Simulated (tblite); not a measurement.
**Question.** What does the GFN2-xTB structure of `[C]#C[C@]1(F)CC=C1CF` [radical] look like in three dimensions? (Doublet state.)

**Answer.** 
```xyz
14
C7H5F2 angstrom
C      1.1264    2.5677   -1.4073
C      0.6736    1.7534   -0.6569
C      0.0746    0.9028    0.3703
F     -0.9081    1.5861    1.0422
C      1.0904    0.1676    1.2940
C      0.5658   -1.0890    0.6498
C     -0.3232   -0.4710   -0.1321
C     -1.3344   -0.8486   -1.1462
F     -1.2815   -2.1907   -1.4180
H      2.1352    0.4058    1.1045
H      0.8650    0.2774    2.3533
H      0.8212   -2.1200    0.8024
H     -1.1564   -0.3136   -2.0883
H     -2.3493   -0.6282   -0.7897
```

Any rigid rotation of these coordinates is as good. Atoms count from 1 in this order. The 4-membered ring C3–C5–C6–C7 has internal angles of 85.0° to 95.5° (sum 360°, against 360° for a flat polygon); it is planar, 0.01 Å rms from its mean plane, widest ring torsion 1°. C7 (carbon bonded to 3 C) is planar (angles 137.5°, 129.6° and 92.9°, sum 360.0°, 0.01 Å off the plane of its three neighbours). C6 (carbon bonded to 2 C and H) is planar (angles 133.3°, 131.1° and 95.5°, sum 360.0°, 0.01 Å off the plane of its three neighbours). The C–C distances run from 1.196 Å (C1≡C2, drawn triple) to 1.557 Å (C3–C5, drawn single), a spread of 0.361 Å.

Bonds between heavy atoms (Å): C1≡C2 1.196, C2–C3 1.462, C3–F4 1.373, C3–C5 1.557, C5–C6 1.506, C6=C7 1.336, C7–C8 1.481, C8–F9 1.370, C3–C7 1.516.

Computed geometry: GFN2-xTB, gas phase. This method treats the open shell by occupation alone, without spin polarisation.

Point group: C1 (no symmetry element, even within 0.4 Å). Its GFN2-xTB frequencies are all real (lowest 50 cm⁻¹). Torsions: C6–C7–C8–F9 -5°. 2 starts were optimised and ended at 0.00 and 2.84 kcal/mol (GFN2-xTB); the lowest of these is shown.

Time: 1.0 s wall. Hardware: one thread, Arm Neoverse V1 (aarch64), on a shared host. That covers the optimisation of the geometry.

One conformer stands for the species.
